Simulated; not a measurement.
Th+, 89 electrons, occupied as [Rn] 6d1 7s2 (the NIST ground configuration). All-electron calculation, Dirac Kohn-Sham, PBE, spin-unpolarised, spherical densities, point nucleus; open shells are shared between the two j in proportion to 2j + 1. Program: a radial shooting solver on a logarithmic mesh with Libxc functionals.

Spin-orbit splittings of the eigenvalues, e(l+1/2) - e(l-1/2), with zeta = 2 splitting/(2l+1) and mean radii in bohr:

2p: occ. 6; splitting (eV) 3435; zeta (eV) 2290; <r> j=l-1/2 0.04745; <r> j=l+1/2 0.05741
3p: occ. 6; splitting (eV) 786.8; zeta (eV) 524.5; <r> j=l-1/2 0.1430; <r> j=l+1/2 0.1610
3d: occ. 10; splitting (eV) 161.3; zeta (eV) 64.54; <r> j=l-1/2 0.1390; <r> j=l+1/2 0.1443
4p: occ. 6; splitting (eV) 202.8; zeta (eV) 135.2; <r> j=l-1/2 0.3303; <r> j=l+1/2 0.3663
4d: occ. 10; splitting (eV) 37.48; zeta (eV) 14.99; <r> j=l-1/2 0.3643; <r> j=l+1/2 0.3753
4f: occ. 14; splitting (eV) 9.554; zeta (eV) 2.730; <r> j=l-1/2 0.3676; <r> j=l+1/2 0.3731
5p: occ. 6; splitting (eV) 46.44; zeta (eV) 30.96; <r> j=l-1/2 0.7288; <r> j=l+1/2 0.8078
5d: occ. 10; splitting (eV) 6.832; zeta (eV) 2.733; <r> j=l-1/2 0.9135; <r> j=l+1/2 0.9419
6p: occ. 6; splitting (eV) 7.953; zeta (eV) 5.302; <r> j=l-1/2 1.711; <r> j=l+1/2 1.927
6d: occ. 1; splitting (eV) 0.6313; zeta (eV) 0.2525; <r> j=l-1/2 2.792; <r> j=l+1/2 2.907

Run time: the run behind this took 0.21 s on one thread (processor not recorded).
